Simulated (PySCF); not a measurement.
## Calibrating a computed gas-phase basicity (−ΔG)

Level of theory: ωB97X-D3(BJ)/def2-TZVP single points in PySCF, grid level 2; every species was optimised with PBE0-D3(BJ)/def2-SVP. Thermal corrections: PBE0-D3(BJ)/def2-SVP frequencies, unscaled, ideal gas at 298.15 K and 1 bar, quasi-RRHO entropy.

| molecule | computed / kJ/mol | measured / kJ/mol |
| --- | --- | --- |
| trifluoromethanesulfonic acid, `O=S(=O)(O)C(F)(F)F` (CHF3O3S) | 669 | 667 |
| `OCC(F)F` (C2H4F2O) | 707 | 697 |
| `CC1=CCC1` (C5H8) | 807 | 807 |
| 3-fluoroaniline, `Nc1cccc(F)c1` (C6H6FN) | 859 | ? |
| 2-fluoropyridine, `Fc1ccccn1` (C5H4FN) | 866 | 853 |
| `CN(C)CC(F)(F)F` (C4H8F3N) | 881 | 872 |

**Question.** Fit a straight line to the complete rows and predict the measured value of `Nc1cccc(F)c1` (C6H6FN).

**Answer.** measured = 12.3 + 0.9757·computed (5 points, rms 5 kJ/mol, correlation 0.999). At 859 this gives 850 kJ/mol; the measured value is 836 kJ/mol, so the fit is off by 14.

Measured values: NIST Chemistry WebBook, evaluated or the median of agreeing entries.

(3-fluoroaniline) Structures, frequencies and single points took 48 min of wall time on 1 thread of Intel Xeon 6975P-C (shared host), launched as `OMP_NUM_THREADS=1 python redox_run.py task.json out`.
